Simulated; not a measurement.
`[NH2][GaH][O][SiH2]O` + `CC(O)F` → `CC(F)[O][GaH][NH2]` + `O[SiH2]O`  (ligand exchange at a Ga–O bond)

Gas-phase electronic energies from the program, PBE0-D4/def2-TZVP geometries. CCSD(T)/CBS is the MP2 limit (def2-TZVPP, def2-QZVPP) plus CCSD(T) − MP2 in def2-TZVPP, frozen cores. DFT in def2-TZVPP. For Ga outer-core shells are correlated without core-valence functions, which leaves a few kJ/mol of doubt a bond. Scalar relativity is left out up to krypton. Each species was taken in one conformer, which may not be the lowest.

| level | ΔE (kJ/mol) |
| --- | --- |
| PBE-D4 | 17.0 |
| SCS-MP2/def2-TZVPP | 18.7 |
| SCS-MP2/def2-QZVPP | 18.7 |
| CCSD/CBS(def2) | 18.6 |

(1) What does CCSD(T)/CBS give? (Estimate.)

Largest T1 diagnostic among the species: 0.014.

Results:

(1) Computed: +18.2 kJ/mol. The listed levels differ from it by -1.2, 0.5, 0.5, 0.4 kJ/mol.

CCSD(T)/CBS has its own doubt, a few kJ/mol and more with outer-core shells, so smaller differences from it don't rank the levels.

Wall times of runs on species here: PBE0-D4/def2-TZVP vibrational analysis (3 runs), 27 s to 3.9 min each. They ran on 2 to 4 threads of various AMD EPYC, Arm Neoverse and Intel Xeon processors, plus one NVIDIA H100 GPU for one of the runs. Shared hosts and GPUs; development build.
